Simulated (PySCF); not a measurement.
Species: C₈H₁₁GaO.
Bonds: C1–C2 (aromatic), C2–O3 (aromatic), O3–C4 (aromatic), C4–Ga5, Ga5–C6, C6–C7, C7–C8, C8–C9, C4–C10 (aromatic), C1–C10 (aromatic), Ga5–C9. Hydrogens: H11 on C1; H12 on C2; H13, H14 on C6; H15, H16 on C7; H17, H18 on C8; H19, H20 on C9; H21 on C10.

The closed-shell ground state was solved at several levels (PySCF, density fitting, gas phase). Isolated species at its PBE0-D3(BJ)/def2-SVP geometry (one conformer only). The calculation is non-relativistic and has no spin–orbit coupling, an omission that weighs most on gallium.

| level | basis functions | total energy (Eh) | HOMO (eV) | LUMO (eV) | gap (eV) | dipole (D) |
| --- | --- | --- | --- | --- | --- | --- |
| PBE0/pcSseg-1 | 249 | -2310.5703 | -6.79 | -1.16 | 5.63 | 1.12 |
| PBE/pcSseg-1 | 249 | -2310.5087 | -5.68 | -1.94 | 3.74 | 1.06 |

Estimate the row for PBE0/def2-SVPD, a basis of 309 functions; the other rows only guide the guess.

Total energy -2310.3161 Eh, HOMO -6.79 eV, LUMO -1.17 eV, gap 5.62 eV, dipole 1.03 D.

How far do the dipole and the HOMO energy spread over the levels?

The dipole runs from 1.03 to 1.12 D (mean 1.07 D) and the HOMO from -6.79 to -5.68 eV.

Wall time of the runs with 21 atoms in the input: PBE/pcSseg-1 NMR shielding, 2 min; PBE0/pcSseg-1 NMR shielding, 2.1 min; TDDFT PBE0/def2-SVPD, 18 min. They ran on one thread of Arm Neoverse N1. Each time covers all that its run computed. The hosts were shared, so the times are rough.
